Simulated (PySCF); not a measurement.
Geometry:
| atom | x (Å) | y (Å) | z (Å) |
| --- | --- | --- | --- |
| Zr1 | -0.380 | -0.309 | -0.137 |
| C2 | 1.313 | -1.226 | -1.245 |
| C3 | -2.293 | -1.012 | -1.022 |
| C4 | -0.230 | -1.027 | 1.960 |
| N5 | -0.198 | 1.723 | -0.186 |
| Si6 | 1.236 | 2.523 | 0.395 |
| H7 | 2.217 | -1.297 | -0.612 |
| H8 | 1.593 | -0.666 | -2.155 |
| H9 | 1.046 | -2.254 | -1.556 |
| H10 | -2.423 | -0.663 | -2.063 |
| H11 | -3.171 | -0.668 | -0.444 |
| H12 | -2.331 | -2.118 | -1.042 |
| H13 | -0.753 | -1.996 | 2.069 |
| H14 | 0.829 | -1.194 | 2.233 |
| H15 | -0.654 | -0.332 | 2.706 |
| H16 | -0.925 | 2.332 | -0.564 |
| H17 | 1.978 | 3.264 | -0.674 |
| H18 | 0.964 | 3.485 | 1.509 |
| H19 | 2.119 | 1.428 | 0.912 |

Geometry: PBE0-D3(BJ)/def2-SVP; GIAO shifts from PySCF, gas phase, scalar relativity only through the core potential, averaged over equivalent atoms.

At PBE0/pcSseg-1 (def2-TZVP on Zr) (197 basis functions, 46 s wall time on 1 thread of an Arm Neoverse V1, shared host):
```tsv
atoms	δ (ppm)
C2/C3/C4	38.9
N5	161.9
Si6	-67.9
H17/H18/H19	4.88
H16	4.51
H7/H8/H9/H10/H11/H12/H13/H14/H15	0.78
```

Scale: 13C (σ = 184.41 ppm), 29Si (σ = 351.99 ppm), 1H (σ = 31.27 ppm) vs TMS; NH3 for 15N (σ = 265.67 ppm) (reference shieldings calculated alike).

Predict the values at wB97X-D/pcSseg-1 (def2-TZVP on Zr) on the same geometry.

Answers


| atoms | δ at wB97X-D/pcSseg-1 (def2-TZVP on Zr) | change |
| --- | --- | --- |
| C2/C3/C4 | 37.0 | -1.9 |
| N5 | 154.4 | -7.5 |
| Si6 | -67.1 | +0.8 |
| H17/H18/H19 | 4.78 | -0.10 |
| H16 | 4.42 | -0.09 |
| H7/H8/H9/H10/H11/H12/H13/H14/H15 | 0.72 | -0.06 |

Shifts are taken against calculated references (same method and geometry level): 13C (184.54 ppm), 29Si (352.93 ppm), 1H (31.38 ppm) vs TMS; 15N (263.98 ppm) vs NH3.

The largest change is at N5 (nitrogen bonded to Si, Zr, H). Cost: 197 basis functions, 42 s wall time on 1 thread of an Arm Neoverse V1, shared host.

Zr is described by an effective core potential, so it has no shielding of its own here; spin–orbit effects on the atoms bonded to it, which can be large, are absent, and the values of these neighbours are rough. Experimental scales use liquid or dissolved standards, which lie at an offset from isolated NH3 (liquid NH3: subtract about 20 ppm). Unscaled 15N shifts of sp2 nitrogen come out 20 to 40 ppm too high even then.
